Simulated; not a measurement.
All-electron atom: Am+ in [Rn] 5f7 7s1.

Calculated with a radial shooting solver on a logarithmic mesh with Libxc functionals: scalar-relativistic Kohn-Sham, BLYP, spin-polarised, spherical densities, finite nucleus; open shells are filled with parallel spins first (spin-orbit coupling, left out, can overturn this in heavy ions); Fermi nuclear charge, rms radius 5.9048 fm.

Energy parts (eV):
part                       energy
total                  -826338.94
kinetic                 983935.31
electron-nucleus      -2102410.46
Hartree                 305784.96
exchange-correlation    -13648.75

Orbitals (lengths in bohr, moments of r in powers of bohr; <r^-3> diverges for s and p1/2):
orbital  occ.  eigenvalue (eV)       <r^4>  <r^-3>
1s up       1        -125415.2   1.649e-07       -
1s down     1        -125415.2   1.649e-07       -
2s up       1        -23747.64  0.00002222       -
2s down     1        -23747.61  0.00002222       -
2p up       3        -19517.14  0.00002088   54520
2p down     3        -19517.12  0.00002088   54520
3s up       1        -6061.516   0.0007821       -
3s down     1        -6060.794   0.0007819       -
3p up       3        -4895.668   0.0009549   13390
3p down     3        -4894.912   0.0009548   13390
3d up       5        -3930.000   0.0007404    1444
3d down     5        -3929.407   0.0007402    1445
4s up       1        -1576.194     0.01554       -
4s down     1        -1575.717     0.01554       -
4p up       3        -1195.621     0.02191    3582
4p down     3        -1195.222     0.02190    3580
4d up       5        -828.7424     0.02726   354.4
4d down     5        -828.3021     0.02722   354.3
4f up       7        -446.2692     0.02982   80.32
4f down     7        -445.5716     0.02970   80.31
5s up       1        -358.8109      0.2699       -
5s down     1        -356.4936      0.2671       -
5p up       3        -239.4707      0.4498   875.6
5p down     3        -236.4457      0.4445   884.6
5d up       5        -118.1790      0.9052   71.28
5d down     5        -114.5081      0.8979   72.19
6s up       1         -57.9571       6.585       -
6s down     1         -54.3938       6.912       -
6p up       3         -29.8478       17.42   135.4
6p down     3         -27.1594       19.17   127.1
5f up       7          -9.7142       12.07   7.277
7s up       1          -9.3711       334.8       -
7s down     0          -8.4205       383.5       -
6d up       0          -7.0934       205.0   4.105
5f down     0          -6.1615       21.05   6.843
7p up       0          -5.2441        1174   13.08

The highest occupied level is 7s up at -9.371 eV. The electron density at the nucleus is 8.756e+06 e/bohr^3 (large components only). The density falls to 0.001 e/bohr^3 at r = 4.50 bohr.

The run behind this took 0.38 s on one thread (processor not recorded).
